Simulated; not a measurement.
Reactions of C$_{2}$H$_{7}$ClGe (`[CH3][GeH]([CH3])[Cl]`).

Program: an electronic-structure code. Geometries: PBE0-D4/def2-TZVP. ΔE: electronic, gas phase. CCSD(T)/CBS adds triple-zeta CCSD(T) − MP2 to the extrapolated MP2 energy (def2 sets, frozen cores). This one scheme is used for every species. Elements past krypton have def2 core potentials. For Ge, I, W outer-core shells are correlated without core-valence functions, which leaves a few kJ/mol of doubt a bond. Scalar relativity is left out up to krypton. One conformer a species, not always the lowest. Close contacts that the SMILES don't draw, and that count in the energies: Cl···Al 2.50 Å in `[CH3][Al]([CH3])[CH2]Cl`.

(1) Order these by ΔE at CCSD(T)/CBS, lowest first. (Estimate.)
A. `[CH3][GeH]([CH3])[Cl]` + `BN[SiH2]O` → `BN[SiH2]OC` + `[CH3][GeH2][Cl]`
B. `[CH3][GeH]([CH3])[Cl]` + `[O]=[W](=[O])([OH])[Cl]` → `[CH3][GeH]([Cl])[Cl]` + `[CH3][W](=[O])(=[O])[OH]`
C. `[CH3][GeH]([CH3])[Cl]` + `[CH3][Zn][O][Si](C)(C)C` → `C[Si](C)(C)[O][Ge]([CH3])([CH3])[Cl]` + `[CH3][ZnH]`
D. `[CH3][GeH]([CH3])[Cl]` + `CCI` → `[CH3][GeH]([Cl])[I]` + propane
E. `[CH3][GeH]([CH3])[Cl]` + H₂O → `[CH3][GeH]([OH])[Cl]` + CH₄
F. `[CH3][GeH]([CH3])[Cl]` + `B[CH2][Al]([CH3])[CH3]` → `[BH2][GeH]([CH3])[CH3]` + `[CH3][Al]([CH3])[CH2]Cl`
G. `[CH3][GeH]([CH3])[Cl]` + `C#[C][AlH][F]` → `[CH3][GeH2][Cl]` + `C#[C][Al]([CH3])[F]`
H. `[CH3][GeH]([CH3])[Cl]` + `BF` → `[CH3][GeH]([F])[Cl]` + `BC`

Largest T1 diagnostic: 0.023, for `[CH3][W](=[O])(=[O])[OH]`.

Results:

(1) D (-86.0 kJ/mol), E (-44.7 kJ/mol), G (-7.9 kJ/mol), C (+12.3 kJ/mol), B (+43.6 kJ/mol), H (+68.6 kJ/mol), A (+101.8 kJ/mol), F (+208.2 kJ/mol).

Wall-clock times of runs on species here (3 to 24 atoms): PBE0-D4/def2-TZVP relaxation (24 runs), 0.8 s to 1.9 min each on 2 to 6 threads, plus one NVIDIA H100 GPU for 2 of the runs; PBE0-D4/def2-TZVP vibrational analysis (18 runs), 0.8 s to 2.6 min each on 2 to 4 threads. They ran on various AMD EPYC, Arm Neoverse and Intel Xeon processors (where recorded). Some hosts and some GPUs were shared with other jobs. The program was a development build.
